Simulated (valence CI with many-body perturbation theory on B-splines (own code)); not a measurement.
Forbidden lines of Hs59+

Method: relativistic CI+MBPT: three valence electrons over a frozen Dirac-Fock core [Kr] 4d10, radial functions for each j: 7 s, 7 p, 7 d, 7 f, 4 g, 2 h, with the one-electron correlation potential Σ1 (screened to all orders), the two-electron term Σ2, the three-electron term Σ3, Breit, model QED; selected single and double excitations, second order for the rest, scaled by the run's own slope (own B-spline code, finite nucleus).

No measured spectrum was set against this ion. As an estimate, large intervals hold to a few tenths of a per cent, small ones and those within an open d or f shell to about a per cent. The list stops below the first excitations out of the core. Only levels of the ground parity were solved; by the run's estimate the other parity begins above the list, which can be wrong where configurations are misplaced. The start configuration was taken from a lighter ion of the sequence.

Lines 51 to 100 of 120 in falling wavelength, among levels below 2531800 cm⁻¹, chosen from the decays that carry over 1 % of a level's rate. Wavelengths and rates use the calculated energies. S is in atomic units (e²a₀⁴ for E2 and M2, e²a₀⁶ for E3), for M1 in squared Bohr magnetons. Weak lines are less certain than strong ones. Lines between different terms over intervals too small for the method are left out, as are lines whose strength nearly cancels. The highest levels of a list are the least certain.

Levels are named by their leading jj configuration (3d3/2^4 stands for four electrons in 3d with j = 3/2), which in mixed levels can hold well under half, so a name can repeat and another be missing. Letters in brackets count levels of one name in rising energy.

```tsv
λ vac (Å)	Upper	Lower	Type	A (s⁻¹)	S (a.u.)
347.6	(4f5/2 4f7/2^2) J=9/2 [b]	(4f5/2^2 4f7/2) J=7/2 [b]	M1	4.82e+05	7.51e+00
346.9	(4f5/2 4f7/2^2) J=13/2 [b]	(4f5/2^2 4f7/2) J=11/2 [b]	M1	1.08e+05	2.34e+00
345.8	(4f5/2 4f7/2^2) J=7/2 [a]	(4f5/2^2 4f7/2) J=7/2 [a]	M1	1.64e+05	2.01e+00
344.9	(4f5/2 4f7/2^2) J=15/2	(4f5/2^2 4f7/2) J=13/2	M1	2.28e+05	5.54e+00
343.2	(4f5/2 4f7/2^2) J=11/2 [a]	(4f5/2^2 4f7/2) J=13/2	M1	3.06e+04	5.50e-01
341.8	(4f5/2 4f7/2^2) J=7/2 [a]	(4f5/2^2 4f7/2) J=5/2 [a]	M1	4.72e+05	5.59e+00
335.5	(4f7/2^3) J=11/2	(4f5/2 4f7/2^2) J=9/2 [b]	M1	3.26e+05	5.49e+00
332.6	(4f5/2 4f7/2^2) J=3/2 [a]	(4f5/2^2 4f7/2) J=3/2 [a]	M1	5.82e+05	3.18e+00
329.3	(4f5/2 4f7/2^2) J=3/2 [a]	(4f5/2^2 4f7/2) J=5/2 [a]	M1	8.47e+04	4.48e-01
328.7	(4f5/2 4f7/2^2) J=7/2 [b]	(4f5/2^2 4f7/2) J=9/2 [b]	M1	6.18e+03	6.51e-02
326.2	(4f5/2 4f7/2^2) J=13/2 [a]	(4f5/2^2 4f7/2) J=11/2 [a]	M1	8.56e+05	1.54e+01
325.9	(4f7/2^3) J=9/2	(4f5/2 4f7/2^2) J=7/2 [a]	M1	4.01e+05	5.15e+00
325.4	(4f5/2 4f7/2^2) J=3/2 [b]	(4f5/2^2 4f7/2) J=3/2 [b]	M1	1.84e+05	9.40e-01
324.4	(4f5/2 4f7/2^2) J=3/2 [b]	(4f5/2^2 4f7/2) J=1/2	M1	3.82e+05	1.93e+00
324.0	(4f5/2 4f7/2^2) J=3/2 [b]	(4f5/2^2 4f7/2) J=5/2 [b]	M1	1.11e+05	5.59e-01
323.6	(4f5/2 4f7/2^2) J=9/2 [a]	(4f5/2^2 4f7/2) J=9/2 [a]	M1	5.17e+05	6.49e+00
323.1	(4f7/2^3) J=9/2	(4f5/2 4f7/2^2) J=11/2 [a]	M1	1.13e+05	1.42e+00
316.6	(4f5/2^2 4f7/2) J=9/2 [a]	(4f5/2^3) J=9/2	M1	3.53e+05	4.15e+00
313.5	(4f5/2 4f7/2^2) J=13/2 [b]	(4f5/2^2 4f7/2) J=15/2	M1	3.55e+04	5.67e-01
311.9	(4f5/2 4f7/2^2) J=5/2 [b]	(4f5/2^2 4f7/2) J=3/2 [b]	M1	1.78e+05	1.20e+00
311.8	(4f5/2 4f7/2^2) J=11/2 [a]	(4f5/2^2 4f7/2) J=9/2 [a]	M1	2.85e+05	3.85e+00
311.4	(4f7/2^3) J=9/2	(4f5/2 4f7/2^2) J=9/2 [a]	M1	3.95e+05	4.42e+00
310.7	(4f5/2 4f7/2^2) J=5/2 [b]	(4f5/2^2 4f7/2) J=5/2 [b]	M1	3.87e+05	2.58e+00
309.2	(4f5/2 4f7/2^2) J=7/2 [a]	(4f5/2^2 4f7/2) J=9/2 [a]	M1	1.33e+04	1.17e-01
308.8	(4f5/2 4f7/2^2) J=5/2 [a]	(4f5/2^2 4f7/2) J=7/2 [a]	M1	1.29e+05	8.48e-01
308.4	(4f5/2 4f7/2^2) J=5/2 [a]	(4f5/2^2 4f7/2) J=3/2 [a]	M1	1.52e+05	9.90e-01
308.0	(4f5/2 4f7/2^2) J=9/2 [b]	(4f5/2^2 4f7/2) J=7/2 [a]	M1	5.54e+04	6.00e-01
306.8	(4f7/2^3) J=15/2	(4f5/2 4f7/2^2) J=13/2 [a]	M1	6.72e+05	1.15e+01
305.6	(4f5/2 4f7/2^2) J=5/2 [a]	(4f5/2^2 4f7/2) J=5/2 [a]	M1	5.44e+04	3.46e-01
305.2	(4f5/2 4f7/2^2) J=17/2	(4f5/2^2 4f7/2) J=15/2	M1	2.31e+05	4.38e+00
302.9	(4f5/2^2 4f7/2) J=5/2 [b]	(4f5/2^3) J=3/2	M1	1.51e+05	9.35e-01
302.6	(4f5/2^2 4f7/2) J=1/2	(4f5/2^3) J=3/2	M1	2.70e+05	5.55e-01
301.8	(4f5/2^2 4f7/2) J=3/2 [b]	(4f5/2^3) J=3/2	M1	4.19e+03	1.71e-02
300.8	(4f5/2 4f7/2^2) J=5/2 [c]	(4f5/2^2 4f7/2) J=7/2 [c]	M1	3.16e+05	1.91e+00
300.2	(4f5/2 4f7/2^2) J=9/2 [c]	(4f5/2^2 4f7/2) J=9/2 [b]	M1	1.03e+05	1.03e+00
297.5	(4f7/2^3) J=11/2	(4f5/2 4f7/2^2) J=11/2 [a]	M1	1.58e+05	1.85e+00
294.8	(4f5/2 4f7/2^2) J=7/2 [b]	(4f5/2^2 4f7/2) J=5/2 [b]	M1	3.73e+05	2.83e+00
292.2	(4f5/2 4f7/2^2) J=5/2 [b]	(4f5/2^2 4f7/2) J=7/2 [b]	M1	1.62e+05	9.01e-01
290.8	(4f5/2 4f7/2^2) J=1/2	(4f5/2^2 4f7/2) J=3/2 [a]	M1	3.04e+04	5.55e-02
287.5	(4f5/2 4f7/2^2) J=9/2 [a]	(4f5/2^2 4f7/2) J=11/2 [a]	M1	8.01e+04	7.05e-01
287.5	(4f7/2^3) J=11/2	(4f5/2 4f7/2^2) J=9/2 [a]	M1	1.90e+05	2.01e+00
286.1	(4f5/2 4f7/2^2) J=11/2 [b]	(4f5/2^2 4f7/2) J=13/2	M1	3.70e+04	3.85e-01
285.6	(4f5/2^2 4f7/2) J=7/2 [a]	(4f5/2^3) J=9/2	M1	8.62e+04	5.95e-01
282.6	(4f5/2 4f7/2^2) J=13/2 [b]	(4f5/2^2 4f7/2) J=13/2	M1	1.06e+05	1.25e+00
278.2	(4f5/2 4f7/2^2) J=11/2 [a]	(4f5/2^2 4f7/2) J=11/2 [a]	M1	1.00e+05	9.62e-01
278.1	(4f5/2 4f7/2^2) J=7/2 [b]	(4f5/2^2 4f7/2) J=7/2 [b]	M1	4.64e+04	2.96e-01
276.7	(4f5/2 4f7/2^2) J=7/2 [c]	(4f5/2^2 4f7/2) J=9/2 [b]	M1	2.11e+05	1.33e+00
274.1	(4f5/2 4f7/2^2) J=9/2 [c]	(4f5/2^2 4f7/2) J=11/2 [b]	M1	1.34e+05	1.02e+00
270.7	(4f5/2 4f7/2^2) J=3/2 [b]	(4f5/2^2 4f7/2) J=5/2 [a]	M1	1.29e+05	3.78e-01
263.9	(4f5/2 4f7/2^2) J=11/2 [b]	(4f5/2^2 4f7/2) J=9/2 [a]	M1	1.59e+04	1.30e-01
```

The calculation behind this took 55 s of wall time on one thread of Intel Xeon at 2.3 GHz. The host was shared, so the time is rough.
